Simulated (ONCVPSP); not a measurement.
zirconium: ONCV pseudisation with PBE, scalar-relativistic reference atom.

zirconium (Zr), optimised norm-conserving Vanderbilt (ONCV), made with ONCVPSP 4.0.1 (PBE, scalar-relativistic). Core [Ar] 3d10, reference 4s2 4p6 4d2 5s1 5p1. Waves: 4s+5s: rc 2.35 bohr, ncon 3, nbas 6, qcut 3.9 1/bohr, 2 projectors; 4p+5p: rc 2.20 bohr, ncon 4, nbas 7, qcut 7.1 1/bohr, 2 projectors; 4d: rc 2.85 bohr, ncon 3, nbas 7, qcut 4.8 1/bohr, 3 projectors, debl 3.4 Ha; f scattering state at 0.21 Ha: rc 2.40 bohr, ncon 4, nbas 9, qcut 4.3 1/bohr, 2 projectors, debl 3.5 Ha. Local part: polynomial inside 1.55 bohr (lpopt 5, dvloc0 0 Ha). Core correction: none.

All-electron outer shells of the reference configuration (PBE, scalar-relativistic, ld1.x):

```tsv
shell	level (eV)	outermost node (bohr)	outermost maximum (bohr)
3p	-318.90	0.18	0.40
3d	-175.94	–	0.35
4s	-55.74	0.55	1.08
4p	-33.70	0.56	1.17
5s	-5.16	1.46	3.11
4d	-4.65	0.58	1.59
5p	-2.04	1.69	4.05
```

**Question.** Does the generator finish with these settings?

**Answer.** Yes, a potential is produced and its reference levels are reproduced.

**Question.** Estimate the cutoffs (Ha) at which the residual kinetic energy of the hardest occupied pseudo-wave falls to 1 and 0.1 mHa per electron.

**Answer.** 10 Ha and 13 Ha. The cutoffs count occupied waves only; projector 2 of the f channel, the hardest unoccupied one, needs 73 Ha at the loose tolerance.

**Question.** What does a ghost test show?

**Answer.** No bound ghost flagged; no localised positive-energy state flagged.

**Question.** Which valence shell sets the plane-wave cutoff?

**Answer.** 4p: 10 Ha for 1 mHa per electron, against 9 Ha for 4d.

Its largest configuration-test error is -11 meV (4s2 4p6 4d2 5s0 5p0). 1 of 4 tests not solved or not reliable.

The ONCVPSP run behind this took 5.4 s on one thread (processor not recorded).
